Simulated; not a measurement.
[Cu(CN)2F2]2- (CuC₂N₂F₂²⁻). The state is a doublet with charge -2. Geometry B3LYP-D4/def2-SVPD.

Cartesian coordinates in Å:
```
Cu 0.4001 0.4488 0.1029
C -0.1392 -0.4860 -1.6253
N -0.4927 -0.9762 -2.6275
C -0.8090 -0.5777 1.3819
N -1.4546 -1.2078 2.1274
F 0.2325 2.1425 1.0290
F 2.2629 0.6564 -0.3883
```

A multiply charged anion in the gas phase is held together partly by the finite basis. At PBE-D4/def2-SVPD, r2SCAN-D4/def2-TZVPD, r2SCANh-D4/def2-TZVPD, PBE0-D4/def2-SVPD and others the highest occupied level of the charge -2 doublet lies above zero (up to 2.92 eV). Energy differences disagree on whether the electron is bound (positive means bound): 0.93 eV (vertical, to the charge -1 singlet, at PBE0-D4/def2-TZVPD), but -0.10 eV at PBE-D4/def2-TZVPD. No other spin state of charge -2 was run.

Question: Estimate the α-spin orbital energies around the gap (eV) with PBE-D4/def2-SVPD, r2SCAN-D4/def2-TZVPD, r2SCANh-D4/def2-TZVPD, PBE0-D4/def2-SVPD, PBE0-D4/def2-TZVPD.

Answer: 
```
orbital  PBE-D4/def2-SVPD  r2SCAN-D4/def2-TZVPD  r2SCANh-D4/def2-TZVPD  PBE0-D4/def2-SVPD  PBE0-D4/def2-TZVPD
 HOMO−9              0.35                  0.01                  -0.71              -1.38               -1.38
 HOMO−8              0.52                  0.10                  -0.57              -1.20               -1.21
 HOMO−7              0.88                  0.50                  -0.24              -0.94               -0.94
 HOMO−6              0.93                  0.52                  -0.13              -0.78               -0.79
 HOMO−5              1.50                  1.08                   0.17              -0.72               -0.70
 HOMO−4              1.59                  1.17                   0.46              -0.34               -0.34
 HOMO−3              1.91                  1.47                   0.63              -0.22               -0.21
 HOMO−2              2.22                  1.79                   0.94               0.06                0.08
 HOMO−1              2.34                  1.90                   1.00               0.08                0.10
   HOMO              2.92                  2.42                   1.59               0.79                0.80
   LUMO              7.18                  7.25                   7.44               7.70                7.36
 LUMO+1              7.21                  7.34                   7.48               7.87                7.46
 LUMO+2              7.85                  7.86                   7.96               8.44                7.78
 LUMO+3              8.09                  7.97                   8.08               8.59                7.85
 LUMO+4              8.44                  8.32                   8.55               9.37                8.73
 LUMO+5              8.69                  8.35                   8.68               9.51                8.80
 β HOMO              2.61                  2.27                   1.36               0.35                0.38
 β LUMO              3.88                  4.14                   4.77               5.40                5.56
```

Wall times with 7 atoms in the input: PBE-D4/def2-SVPD single point, 6 s; PBE0-D4/def2-SVPD single point, 11 s; PBE0-D4/def2-TZVPD single point, 24 s; r2SCAN-D4/def2-TZVPD single point, 24 s; r2SCANh-D4/def2-TZVPD single point, 33 s. They ran on 4 threads of Arm Neoverse N1. Launch command: `dft run in.yaml --threads 4 --pin off --events-out ev --progress --plain --max-ram 8704MiB`. Each time covers all that its run computed. The hosts were shared, so the times are rough. The program was a development build.
